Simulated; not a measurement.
Values are calculated unless marked as measured or tabulated.
All-electron atom: Pd XL in [He] 2s2 2p3. Level of theory: scalar-relativistic Kohn-Sham, RPBE, spin-polarised, spherical densities, finite nucleus; open shells are filled with parallel spins first (spin-orbit coupling, left out, can overturn this in heavy ions); Fermi nuclear charge, rms radius 4.5318 fm (a radial shooting solver on a logarithmic mesh with Libxc functionals).

Local quantities along the radius. ELF = 1/(1 + alpha^2) is the electron localisation function; alpha = (tau - tau_W)/tau_unif compares the Pauli kinetic energy density with that of the uniform gas (summed over spins). tau is taken from the large components.

r (bohr)    ELF    alpha
0.002327  1.000  0.01105
0.002888  1.000  0.01167
0.003585  1.000  0.01261
0.004449  1.000  0.01400
0.005521  1.000  0.01606
0.006853  1.000  0.01914
0.008505  0.999  0.02390
0.01056   0.999  0.03156
0.0131    0.998  0.04464
0.01626   0.995  0.06856
0.02018   0.987   0.1159
0.02504   0.955   0.2172
0.03108   0.835   0.4439
0.03858   0.548   0.9084
0.04788   0.305    1.510
0.05942   0.286    1.579
0.07375   0.497    1.006
0.09153   0.766   0.5531
0.1145    0.879   0.3706
0.1421    0.899   0.3357
0.1764    0.864   0.3972
0.2189    0.723   0.6187
0.2717    0.365    1.319
0.3372    0.056    4.106
0.4185    0.002    20.29
0.5194    0.000    176.2

On this mesh the ELF has minima near r = 0.054 bohr, which separate the shells, and maxima near 0.14 (0.90).

Time and hardware: the calculation behind this needed 0.11 s (wall time) on one thread (processor not recorded).
